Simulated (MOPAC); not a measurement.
A run for MOPAC: PM3 on AlH5O2 (SMILES O.[OH][AlH2]), a point of a bond scan (R = 1.073 Å).

```
PM3 1SCF PRECISE CHARGE=0 THREADS=1
AlH5O2

Al     0.63692755 1    -0.33807425 1    -0.21650134 1
H      1.18157590 1    -1.61422183 1     0.54739200 1
H      1.63708861 1     0.67314437 1    -0.92459902 1
O     -0.97879255 1    -0.43238693 1    -0.86834801 1
H     -1.40640006 1    -1.25386387 1    -1.10928588 1
O     -0.12701361 1     0.91550239 1     1.16270811 1
H     -1.13499310 1     0.89926088 1     0.79573394 1
H      0.19748522 1     1.82424557 1     1.11703438 1
```

Program output:

```
*******************************************************************************
 **                                                                           **
 **                              MOPAC v23.2.5                                **
 **                                                                           **
 *******************************************************************************
 ** MOPAC's Digital Object Identifier: https://doi.org/10.5281/zenodo.6511958 **
 **                                                                           **
 ** Please cite the open-source release paper for use of this MOPAC version:  **
 ** J. E. Moussa and J. J. P. Stewart (2026)                                  **
 ** MOPAC: An open-source semiempirical molecular orbital program             **
 ** J. Open Source Softw., 11(119), 8025, https://doi.org/10.21105/joss.08025 **
 *******************************************************************************

                              PM3 CALCULATION RESULTS

 *******************************************************************************
 *  PM3        - The PM3 Hamiltonian to be used
 *
 *
 *
 *                 CHARGE ON SYSTEM = 0
 *
 *
 *
 *  PRECISE    - TIGHTER CRITERIA TO BE USED
 *  1SCF       - DO 1 SCF AND THEN STOP
 *  THREADS=1  - MULTI-THREADING NOT USED
 *  T=         - A TIME OF 172800.0 SECONDS REQUESTED
 *  DUMP=N     - RESTART FILE WRITTEN EVERY 7200.0 SECONDS REQUESTED
 *******************************************************************************
PM3 1SCF PRECISE CHARGE=0 THREADS=1
 AlH5O2

   ATOM   CHEMICAL          X               Y               Z
  NUMBER   SYMBOL      (ANGSTROMS)     (ANGSTROMS)     (ANGSTROMS)

     1      Al          0.63692755  *  -0.33807425  *  -0.21650134  *
     2       H          1.18157590  *  -1.61422183  *   0.54739200  *
     3       H          1.63708861  *   0.67314437  *  -0.92459902  *
     4       O         -0.97879255  *  -0.43238693  *  -0.86834801  *
     5       H         -1.40640006  *  -1.25386387  *  -1.10928588  *
     6       O         -0.12701361  *   0.91550239  *   1.16270811  *
     7       H         -1.13499310  *   0.89926088  *   0.79573394  *
     8       H          0.19748522  *   1.82424557  *   1.11703438  *



          CARTESIAN COORDINATES

    NO.       ATOM           X           Y           Z

     1        Al          0.6369     -0.3381     -0.2165
     2         H          1.1816     -1.6142      0.5474
     3         H          1.6371      0.6731     -0.9246
     4         O         -0.9788     -0.4324     -0.8683
     5         H         -1.4064     -1.2539     -1.1093
     6         O         -0.1270      0.9155      1.1627
     7         H         -1.1350      0.8993      0.7957
     8         H          0.1975      1.8242      1.1170

  H: (PM3): J. J. P. STEWART, J. COMP. CHEM. 10, 209 (1989).
  O: (PM3): J. J. P. STEWART, J. COMP. CHEM. 10, 209 (1989).
 Al: (PM3): J. J. P. STEWART, J. COMP. CHEM. 10, 209 (1989).

           Empirical Formula: H5 O2 Al  =     8 atoms



      MOLECULAR POINT GROUP   :   C1


      RHF CALCULATION, NO. OF DOUBLY OCCUPIED LEVELS = 10


 -------------------------------------------------------------------------------
 PM3 1SCF PRECISE CHARGE=0 THREADS=1
 AlH5O2



     1SCF WAS SPECIFIED, SO BFGS WAS NOT USED
     SCF FIELD WAS ACHIEVED


                              PM3 CALCULATION
                                                       MOPAC v23.2.5 Linux




          FINAL HEAT OF FORMATION =        -94.37822 KCAL/MOL =    -394.87848 KJ/MOL


          COSMO AREA              =         99.21 SQUARE ANGSTROMS
          COSMO VOLUME            =         84.63 CUBIC ANGSTROMS

          IONIZATION POTENTIAL    =          9.941967 EV
          HOMO LUMO ENERGIES (EV) =         -9.942 -0.517
          NO. OF FILLED LEVELS    =         10
          MOLECULAR WEIGHT        =         64.0198         POINT GROUP:  C1

          MOLECULAR DIMENSIONS (Angstroms)

            Atom       Atom       Distance
            H     8    H     5     4.12356
            H     7    H     3     3.27028
            O     4    H     2     2.48426


          SCF CALCULATIONS        =          1





   ATOM   CHEMICAL          X               Y               Z
  NUMBER   SYMBOL      (ANGSTROMS)     (ANGSTROMS)     (ANGSTROMS)

     1      Al          0.63692755  *  -0.33807425  *  -0.21650134  *
     2       H          1.18157590  *  -1.61422183  *   0.54739200  *
     3       H          1.63708861  *   0.67314437  *  -0.92459902  *
     4       O         -0.97879255  *  -0.43238693  *  -0.86834801  *
     5       H         -1.40640006  *  -1.25386387  *  -1.10928588  *
     6       O         -0.12701361  *   0.91550239  *   1.16270811  *
     7       H         -1.13499310  *   0.89926088  *   0.79573394  *
     8       H          0.19748522  *   1.82424557  *   1.11703438  *

                             CARTESIAN COORDINATES

   1   Al        0.636927550    -0.338074250    -0.216501340
   2    H        1.181575900    -1.614221830     0.547392000
   3    H        1.637088610     0.673144370    -0.924599020
   4    O       -0.978792550    -0.432386930    -0.868348010
   5    H       -1.406400060    -1.253863870    -1.109285880
   6    O       -0.127013610     0.915502390     1.162708110
   7    H       -1.134993100     0.899260880     0.795733940
   8    H        0.197485220     1.824245570     1.117034380


           Empirical Formula: H5 O2 Al  =     8 atoms



      MOLECULAR POINT GROUP   :   C1


                  EIGENVALUES
 -38.53427 -34.96093 -19.05901 -16.72759 -16.28549 -14.45301 -12.78244 -12.16018
 -10.82102  -9.94197  -0.51740   1.20679   1.39697   1.91531   3.45717   3.92956
   5.74133


              NET ATOMIC CHARGES AND DIPOLE CONTRIBUTIONS

  ATOM NO.   TYPE          CHARGE      No. of ELECS.   s-Pop       p-Pop
    1         Al           0.509330        2.4907     0.51731     1.97336
    2          H          -0.171250        1.1713     1.17125
    3          H          -0.188750        1.1887     1.18875
    4          O          -0.584449        6.5844     1.76071     4.82374
    5          H           0.211009        0.7890     0.78899
    6          O          -0.256456        6.2565     1.72893     4.52753
    7          H           0.257822        0.7422     0.74218
    8          H           0.222745        0.7773     0.77726
 DIPOLE           X         Y         Z       TOTAL
 POINT-CHG.    -0.613     1.771     1.920     2.683
 HYBRID        -0.815     0.183    -0.269     0.878
 SUM           -1.429     1.955     1.651     2.930


          ATOMIC ORBITAL ELECTRON POPULATIONS

     Atom    s        px        py        pz
    1 Al   0.51731   0.64737   0.79266   0.53334
    2  H   1.17125
    3  H   1.18875
    4  O   1.76071   1.53238   1.45500   1.83636
    5  H   0.78899
    6  O   1.72893   1.34705   1.33616   1.84432
    7  H   0.74218
    8  H   0.77726

 **********************
 *                    *
 * JOB ENDED NORMALLY *
 *                    *
 **********************




 == MOPAC DONE ==
```

The run finished.

Cost: around 0.010 core-seconds (rough).
